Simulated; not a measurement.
Born–Oppenheimer molecular dynamics of CH$_{7}$SSbSi (11 atoms, charge 0, multiplicity 1). It starts at the highest image of a converged band, a first-order saddle point between two minima.

Method: RKS PBE0-D4/def2-SVP.

```json
{
  "ensemble": "NVE (velocity Verlet)",
  "time step": "0.5 fs",
  "steps asked": "200",
  "starting velocities drawn for": "100 K",
  "seed": "2829"
}
```

First frame:

```xyz
11
Properties=species:S:1:pos:R:3
C -0.644 1.923 0.510
Si -0.605 0.230 -0.275
S 1.446 -0.541 -0.231
Sb 0.651 -3.117 -0.599
H -0.323 1.875 1.561
H 0.021 2.618 -0.026
H -1.666 2.333 0.478
H -0.968 0.254 -1.718
H -1.434 -0.761 0.473
H 2.292 -3.440 -1.003
H 1.295 -1.429 0.851
```

Q: What does the run give?

A: All steps were run.

```json
{
  "steps done": "200",
  "time covered": "100 fs",
  "mean temperature over the second half": "191 K",
  "spread of the potential energy over the second half": "6.5 meV per atom",
  "mean potential energy of the second half above the start": "-9.6 meV per atom"
}
```

The conserved energy stayed within 0.05 meV per atom of its start (net change 0.017 meV per atom), so the integration is sound. The kinetic energy rose, since the run started high on the potential surface and went downhill. A run of 0.1 ps of so small a system gives no equilibrium averages. The orbitals stay closed-shell, which can raise the energy where a bond breaks towards radicals; this wasn't checked here.

Q: What happens to the structure?

A: Between its relaxed ends the band would form S3–H11 and break Sb4–H11. These pairs go: S3–H11 1.41 → 1.36 Å, Sb4–H11 2.32 → 3.01 Å. In the last frame they stand as after the step (other bonds may differ from the relaxed reactants and products). It ends as one piece, CH7SSbSi. Pairs count as bonded within 1.25 times the sum of covalent radii (0.12 Å more for H–H). This is one draw of velocities; another would differ in detail.

Q: How do temperature and energy run in time?

A: 
```tsv
time (fs)	T (K)	potential energy less start (eV)	conserved less start (meV/atom)
0.0	100	0.000	0.00
8.0	39	0.072	0.04
16.0	61	0.045	0.02
24.0	151	-0.059	0.03
32.0	263	-0.189	0.01
40.0	236	-0.158	0.03
48.0	121	-0.024	0.02
56.0	137	-0.042	0.03
64.0	200	-0.116	0.03
72.0	290	-0.221	0.02
80.0	221	-0.141	0.02
88.0	104	-0.005	0.03
96.0	221	-0.141	0.02
```

Time of the run: 10 min on 2 threads of Arm Neoverse V2, on a shared host, peak memory 0.27 GiB.
